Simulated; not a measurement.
Co2(CO)6(mu-HCCCl) (C₈HClCo₂O₆), relaxed as a singlet with RKS PBE-D4/def2-SVP, starting from the GFN2-xTB geometry. Force threshold 0.03 eV/Å.

The restricted singlet is unstable towards broken spin symmetry in Hartree–Fock (as tested in another run); at PBE-D4/def2-SVP this wasn't settled.

Start:

| atom | x (Å) | y (Å) | z (Å) |
| --- | --- | --- | --- |
| Co1 | 1.0322 | 0.3307 | -0.5377 |
| C2 | 2.6488 | 1.0334 | -0.2221 |
| O3 | 3.6614 | 1.4842 | 0.0387 |
| C4 | 0.3848 | 1.5664 | -1.6873 |
| O5 | 0.0050 | 2.3615 | -2.4088 |
| C6 | 1.4875 | -1.1584 | -1.4580 |
| O7 | 1.7974 | -2.0845 | -2.0444 |
| Co8 | -1.0726 | -0.4470 | 0.3394 |
| C9 | -2.1114 | -0.7383 | 1.7689 |
| O10 | -2.7237 | -0.8998 | 2.7154 |
| C11 | -2.1573 | 0.6353 | -0.6209 |
| O12 | -2.8582 | 1.3173 | -1.2047 |
| C13 | -1.0711 | -2.0928 | -0.4098 |
| O14 | -1.1009 | -3.1312 | -0.8773 |
| C15 | 0.6666 | -0.3768 | 1.2656 |
| H16 | 1.1888 | -0.9188 | 2.0374 |
| C17 | 0.1577 | 0.8688 | 1.1507 |
| Cl18 | 0.0652 | 2.2501 | 2.1548 |

| step | energy (eV) | largest force component (eV/Å) | SCF passes |
| --- | --- | --- | --- |
| 1 | -108308.0682 | 2.100 | 47 |
| 2 | -108308.2472 | 0.365 | 26 |
| 3 | -108308.2701 | 0.191 | 26 |
| 4 | -108308.2774 | 0.110 | 28 |
| 5 | -108308.2793 | 0.051 | 27 |
| 6 | -108308.2802 | 0.025 | 27 |

Force components are those of the run's own axes.

End:

Cartesian coordinates in Å:
```
Co 1.068 0.362 -0.512
C 2.666 1.040 -0.167
O 3.709 1.481 0.070
C 0.447 1.561 -1.705
O 0.046 2.346 -2.452
C 1.532 -1.096 -1.476
O 1.834 -2.038 -2.073
Co -1.094 -0.431 0.388
C -2.093 -0.726 1.819
O -2.735 -0.918 2.761
C -2.204 0.599 -0.589
O -2.912 1.278 -1.199
C -1.137 -2.067 -0.383
O -1.149 -3.118 -0.864
C 0.666 -0.397 1.249
H 1.198 -1.037 1.962
C 0.152 0.862 1.127
Cl 0.007 2.300 2.045
```

By distances, no bond broke or formed. The bond that changes most is Co1–Co8, from 2.41 to 2.47 Å (atoms count from 1).

No frequencies were taken in this run, so the end may be a saddle point.

Run time 13 s (2 threads of AMD EPYC 7R13 on a shared host and a share (18 GiB) of an NVIDIA H100 80GB HBM3).
